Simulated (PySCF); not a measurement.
Fill in the blanks.

Compound: Ga(OMe)3, C3H9GaO3.
Geometry (PBE0-D3(BJ)/def2-SVP, Å), atoms numbered from 1 in this order:
```
atom  x, y, z in Å
Ga1    0.0005   -0.0090    0.0086
O2     1.4221    0.4063   -0.9559
C3     2.5971   -0.3584   -0.9959
H4     2.5747   -1.2350   -0.3238
H5     3.4629    0.2635   -0.7074
H6     2.7793   -0.7256   -2.0216
O7    -1.4322    1.0251   -0.0490
C8    -1.5322    2.1783   -0.8409
H9    -0.6264    2.3806   -1.4397
H10   -1.7186    3.0620   -0.2050
H11   -2.3834    2.0870   -1.5389
O12    0.0107   -1.4466    1.0391
C13   -1.0721   -1.8249    1.8473
H14   -0.7316   -1.9676    2.8881
H15   -1.4937   -2.7857    1.5017
H16   -1.8914   -1.0840    1.8600
```

```csv
property,level,value
"rotational constants A, B, C",PBE0-D3(BJ)/def2-SVP,?
dipole moment,PBE0/def2-SVPD,?
HOMO energy,PBE0/def2-SVPD,?
LUMO energy,PBE0/def2-SVPD,-0.90 eV
lowest singlet excitation,TDDFT PBE0/def2-SVPD,"5.55 eV (223 nm, f = 0.000 summed over 2 states within 0.01 eV)"
strongest line among the 15 lowest singlet transitions,TDDFT PBE0/def2-SVPD,?
lowest triplet excitation (Tamm–Dancoff),TDA PBE0/def2-SVPD,5.26 eV
static isotropic polarisability,PBE0/def2-SVPD,76.0 au
electronic spatial extent ⟨r²⟩ about the centre of nuclear charge,PBE0/def2-SVPD,1243 bohr²
13C chemical shifts (computed TMS as zero) by class,GIAO B3LYP/pcSseg-1 (pcSseg-2 on Ga),?
1H chemical shifts (computed TMS as zero) by class,GIAO B3LYP/pcSseg-1 (pcSseg-2 on Ga),3.92 (H4/H5/H6/H9/H10/H11/H14/H15/H16) ppm
"isotropic shieldings of nuclei other than C and H, by class",GIAO B3LYP/pcSseg-1 (pcSseg-2 on Ga),"299 (O2/O7/O12), 1500 (Ga1) ppm"
largest of the computed one-bond spin–spin couplings (means over like bonds),"PBE/pcJ-1 (pcSseg-1 on Ga), spin–dipole term left out","13C–1H +133.0 (C3–H4 and 8 like it), 17O–13C +25.8 (O2–C3 and 2 like it) Hz"
core binding energies,"ΔSCF SCAN, pcX-2 on the ionised atom, pcseg-1 elsewhere, spin-free X2C","C1s 292.1 (C3/C8/C13), O1s 537.5 (O2/O7/O12) eV"
```

Electronic properties: PySCF, gas phase, density fitting. One conformer (not necessarily the lowest) at the PBE0-D3(BJ)/def2-SVP geometry, without solvent or vibrations. Relativistic effects, spin–orbit coupling among them, are left out (core-ionisation runs apart) although an element past zinc is present. Atoms bound to Ga lack the heavy atom's spin–orbit term in their shielding, so their NMR values are less reliable. NMR classes are plain means over equivalent atoms (diastereotopic ones count apart unless rotation or inversion swaps them), as if these changed places fast; in this geometry the members of some classes differ.

Problem. What are the 13C chemical shifts (computed TMS as zero) by class?

Solution. 57.8 (C3/C8/C13) ppm.

Problem. What is the strongest line among the 15 lowest singlet transitions?

Solution. S7/S8 at 7.08 eV (175 nm, f = 0.254 summed over these states).

Problem. The dipole moment?

Solution. 0.03 D.

Problem. What is the HOMO energy?

Solution. -7.91 eV.

Problem. The rotational constants A, B, C?

Solution. 1.889, 1.872, 0.957 GHz.

The polarisability is 11.26 Å³ as a volume (1 au = 0.148185 Å³), or 0.93 au for each of the 82 electrons. The largest Löwdin shares of the LUMO are 0.47 on Ga1, 0.12 on O12, 0.12 on O2 and 0.12 on O7. With B = h/(8π²I), that is 505.379 GHz u Å² over I, the principal moments of inertia are 267.6, 269.9 and 527.9 u Å² (most abundant isotopes). The vertical singlet–triplet gap S1 − T1 is 0.29 eV (TDDFT singlet less Tamm–Dancoff triplet). The principal polarisabilities are 60.6, 83.5 and 83.8 au; their mean is the isotropic value. No computed singlet falls in the visible range (750 to 380 nm, 1.65 to 3.26 eV); S1 lies 2.29 eV above its blue end.

Run times: 5 timed runs behind this (inputs of 16 atoms) took 36 s to 2.5 min of wall time each (median 73 s), on one thread of Arm Neoverse N1. Of these: B3LYP/pcSseg-1 Ga:pcSseg-2 NMR shielding, 54 s; PBE/pcJ-1 Ga:pcSseg-1 indirect spin-spin coupling, 73 s; TDDFT PBE0/def2-SVPD, 2.1 min; PBE0-D3(BJ)/def2-SVP geometry optimisation, 2.5 min. This isn't a like-for-like benchmark. The hosts were shared with other jobs.
